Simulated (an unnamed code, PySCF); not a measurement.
Molecule: BH (charge 0, triplet). 
Structure (B3LYP-D3(BJ)/def2-TZVP (unnamed code) minimum search):
SMILES: [BH]
```xyz
2

B      0.0000     0.0000    -0.1987
H      0.0000     0.0000     0.9933
```
Charge 0, spin multiplicity 3.

Wanted: vertical ionisation energy (to the doublet state of charge +1; each state is the SCF solution reached for its spin), in eV. Correlated levels leave the core frozen; radicals and triplets are spin-unrestricted; no spin-orbit term is included. No relativistic terms. CBS(X,Y): correlation extrapolated as X^-3; Hartree-Fock from the larger set. [CCSD(T)-MP2]/basis is that difference in the basis named.

```
level                                                          program  vertical ionisation energy (eV)  minus last row
-------------------------------------------------------------  -------  -------------------------------  --------------
HF/def2-QZVPPD                                                 unnamed                             8.04           -0.42
PBE0/def2-TZVPD                                                unnamed                             8.62            0.16
wB97M-V/def2-TZVPD                                             unnamed                             8.39           -0.07
wB97X-V/def2-TZVPD                                             unnamed                             8.41           -0.05
MP2/aug-cc-pVTZ                                                unnamed                             8.38           -0.08
CCSD/def2-SVPD                                                 unnamed                             8.40           -0.06
CCSD(T)/aug-cc-pVTZ                                            unnamed                             8.43           -0.03
RI-MP2/CBS(aug-cc-pVTZ,aug-cc-pVQZ)+[CCSD(T)-MP2]/aug-cc-pVTZ  unnamed                             8.46            0.00
RI-MP2/CBS(def2-TZVPPD,def2-QZVPPD)+[CCSD(T)-MP2]/def2-QZVPPD  unnamed                             8.46            0.00
CCSD(T)/CBS(aug-cc-pVTZ,aug-cc-pVQZ)                           unnamed                             8.46            0.00
```

For comparison, minus the highest occupied orbital energy (PySCF): 8.81 eV at HF/def2-TZVPD, 4.09 eV at BLYP/def2-TZVPD, 4.89 eV at TPSSh/def2-TZVPD.
